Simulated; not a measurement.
An input meant for Cu(amdMe)(CNtBu) (C9H18CuN3) (charge 0, singlet).

```yaml
crystal:
  periodic: [false, false, false]
  atoms:
    - {symbol: Cu, position_ang: [0.434187, 0.752655, -0.004780]}
    - {symbol: N, position_ang: [2.258715, 1.676899, 0.011106]}
    - {symbol: C, position_ang: [3.684058, 1.509756, 0.000122]}
    - {symbol: C, position_ang: [1.662892, 2.874452, 0.041508]}
    - {symbol: C, position_ang: [2.417901, 4.184331, 0.060578]}
    - {symbol: N, position_ang: [0.327255, 2.794588, 0.028662]}
    - {symbol: C, position_ang: [-0.525645, 3.948659, 0.034535]}
    - {symbol: H, position_ang: [4.192906, 2.005859, -0.864687]}
    - {symbol: H, position_ang: [3.930522, 0.430747, -0.067701]}
    - {symbol: H, position_ang: [4.193756, 1.890022, 0.922842]}
    - {symbol: H, position_ang: [2.580878, 4.550357, -0.975966]}
    - {symbol: H, position_ang: [3.412990, 4.075529, 0.532640]}
    - {symbol: H, position_ang: [1.854006, 4.969471, 0.600278]}
    - {symbol: H, position_ang: [-1.585808, 3.627278, -0.013773]}
    - {symbol: H, position_ang: [-0.363280, 4.637622, -0.832735]}
    - {symbol: H, position_ang: [-0.430904, 4.579455, 0.955965]}
    - {symbol: C, position_ang: [-0.461948, -0.796807, -0.021717]}
    - {symbol: N, position_ang: [-1.057004, -1.826324, -0.028464]}
    - {symbol: C, position_ang: [-1.773665, -3.067825, -0.027777]}
    - {symbol: C, position_ang: [-3.086912, -2.870875, 0.756631]}
    - {symbol: C, position_ang: [-2.068209, -3.451867, -1.491953]}
    - {symbol: C, position_ang: [-0.892567, -4.138442, 0.647647]}
    - {symbol: H, position_ang: [-3.711478, -2.087596, 0.284539]}
    - {symbol: H, position_ang: [-3.660881, -3.818365, 0.772632]}
    - {symbol: H, position_ang: [-2.877334, -2.568639, 1.801316]}
    - {symbol: H, position_ang: [-2.623042, -4.410184, -1.522530]}
    - {symbol: H, position_ang: [-1.126812, -3.570944, -2.063011]}
    - {symbol: H, position_ang: [-2.681585, -2.673153, -1.985800]}
    - {symbol: H, position_ang: [-0.657665, -3.850845, 1.691076]}
    - {symbol: H, position_ang: [0.059952, -4.266036, 0.097263]}
    - {symbol: H, position_ang: [-1.425259, -5.109780, 0.661565]}
basis:
  gaussian: {orbitals: STO-3G, nuclear_model: gaussian}
magnetization: {spin_polarized: true, initial_magnetization: 1}
hamiltonian: {xc: {name: wB97}}
scf: {omitted_lower_state_checks: [starts]}
output: {forces: true}
```

```sh
$ dft run in.yaml --threads 2 --pin off --events-out ev --progress --plain --max-ram 32768MiB --backend cuda --devices 0, --max-vram 18GiB
```

Shortened log:

```
Error: a molecule whose nuclei and cores have a total charge of 122 cannot have a net charge of 0 together with 1 unpaired electrons
```

Problem. What is wrong with this run?

Solution. The number of unpaired electrons doesn't fit the electron count. The program refused the input.

Run time: the calculation behind this (31 atoms in its input) lasted 0.05 s of wall time on one NVIDIA H100 GPU, with 2 threads of AMD EPYC 7R13. The host and GPU were shared with other jobs. The program was a development build.
